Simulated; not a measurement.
Values are calculated unless marked as measured or tabulated.
The radium ion Ra2+, configuration [Xe] 4f14 5d9 6s2 6p6 7s1 (not the ground configuration). Code: a radial shooting solver on a logarithmic mesh with Libxc functionals. Model: scalar-relativistic Kohn-Sham, r2SCAN, spin-unpolarised, spherical densities, finite nucleus; meta-GGA in the generalised Kohn-Sham scheme; Fermi nuclear charge, rms radius 5.7211 fm.

Local quantities along the radius. ELF = 1/(1 + alpha^2) is the electron localisation function; alpha = (tau - tau_W)/tau_unif compares the Pauli kinetic energy density with that of the uniform gas. tau is taken from the large components.

r (bohr)    ELF    alpha
0.001465  0.999  0.02569
0.002018  0.999  0.03127
0.002757  0.998  0.04034
0.003796  0.997  0.05695
0.005186  0.992  0.08852
0.007142  0.975   0.1590
0.009757  0.905   0.3243
0.01344   0.652   0.7310
0.01836   0.365    1.318
0.02528   0.400    1.225
0.03454   0.660   0.7173
0.04718   0.734   0.6025
0.06497   0.476    1.050
0.08876   0.383    1.268
0.1222    0.682   0.6829
0.167     0.568   0.8718
0.23      0.317    1.468
0.3142    0.689   0.6712
0.4327    0.579   0.8521
0.5911    0.331    1.422
0.814     0.644   0.7439
1.112     0.417    1.183
1.531     0.470    1.063
2.092     0.698   0.6571
2.858     0.291    1.560
3.936     0.177    2.159
5.377     0.740   0.5935
7.405     0.922   0.2916
10.12     0.856   0.4107

On this mesh the ELF has minima near r = 0.022, 0.076, 0.23, 0.59, 1.3, 3.4 bohr, which separate the shells, and maxima near 0.041 (0.74), 0.14 (0.70), 0.37 (0.71), 0.81 (0.64), 2.1 (0.70).

Timing: the calculation behind this needed 0.13 s on one thread of Arm Neoverse V2. The host was shared, so the time is rough.
